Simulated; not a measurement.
Reaction (formal exchange of groups at a Ga–C bond): `F[SiH2]/N=[CH]/[GaH2]` + `CCN` → `C[CH](N)[GaH2]` + `C=N[SiH2]F`

Computed with an electronic-structure code on PBE0-D4/def2-TZVP structures; ΔE is electronic, products minus reactants. CCSD(T)/CBS adds triple-zeta CCSD(T) − MP2 to the extrapolated MP2 energy (def2 sets, frozen cores). DFT in def2-TZVPP. B3LYP here is the variant with VWN-RPA as its local correlation; programs differ in this. For Ga outer-core shells are correlated without core-valence functions, which leaves a few kJ/mol of doubt a bond. Scalar relativity is left out up to krypton. Each species was taken in one conformer, which may not be the lowest. Close contacts that the SMILES don't draw, and that count in the energies: Ga···N 2.25 Å in `F[SiH2]/N=[CH]/[GaH2]`; Ga···N 2.54 Å in `C[CH](N)[GaH2]`.

```json
{"level": "PBE-D4", "ΔE (kJ/mol)": "10.4", "difference from CCSD(T)/CBS": "-7.0"}
{"level": "PBE0-D4", "ΔE (kJ/mol)": "16.9", "difference from CCSD(T)/CBS": "-0.5"}
{"level": "ωB97M-V", "ΔE (kJ/mol)": "19.6", "difference from CCSD(T)/CBS": "2.2"}
{"level": "B2PLYP", "ΔE (kJ/mol)": "18.7", "difference from CCSD(T)/CBS": "1.3"}
{"level": "PBE", "ΔE (kJ/mol)": "11.6", "difference from CCSD(T)/CBS": "-5.8"}
{"level": "B3LYP", "ΔE (kJ/mol)": "16.7", "difference from CCSD(T)/CBS": "-0.7"}
{"level": "MP2/def2-TZVPP", "ΔE (kJ/mol)": "19.0", "difference from CCSD(T)/CBS": "1.6"}
{"level": "MP2/def2-QZVPP", "ΔE (kJ/mol)": "17.0", "difference from CCSD(T)/CBS": "-0.4"}
{"level": "SCS-MP2/def2-QZVPP", "ΔE (kJ/mol)": "19.7", "difference from CCSD(T)/CBS": "2.3"}
{"level": "MP2/CBS(def2)", "ΔE (kJ/mol)": "15.2", "difference from CCSD(T)/CBS": "-2.2"}
{"level": "CCSD(T)/CBS", "ΔE (kJ/mol)": "17.4", "difference from CCSD(T)/CBS": "0"}
```

Largest T1 diagnostic among the species: 0.015.

From PBE to PBE0 (25 % exact exchange), in def2-TZVPP and without D4, ΔE moves by +6.2 kJ/mol. In def2-TZVPP, CCSD(T) changes the Hartree–Fock value by −12.1 kJ/mol (the triples alone add −1.4 kJ/mol) and MP2 changes it by −14.2 kJ/mol.

CCSD(T)/CBS has its own doubt, a few kJ/mol and more with outer-core shells, so smaller differences from it don't rank the levels.

Wall times of runs on species here (8 to 12 atoms): PBE-D4/def2-TZVPP single point (4 runs), 1.2 to 4.3 s each on 2 to 4 threads; B97M-V/def2-TZVPP single point (3 runs), 3.3 to 13 s each on 2 threads; PBE0-D4/def2-TZVP relaxation (4 runs), 7.5 to 58 s each on 2 to 4 threads, plus one NVIDIA H100 GPU for one of the runs; PBE0-D4/def2-TZVP vibrational analysis (3 runs), 47 s to 2 min each on 2 threads, plus one NVIDIA H100 GPU for one of the runs. They ran on various AMD EPYC and Arm Neoverse processors (where recorded). Some hosts and some GPUs were shared, so the times are rough. The program was a development build.
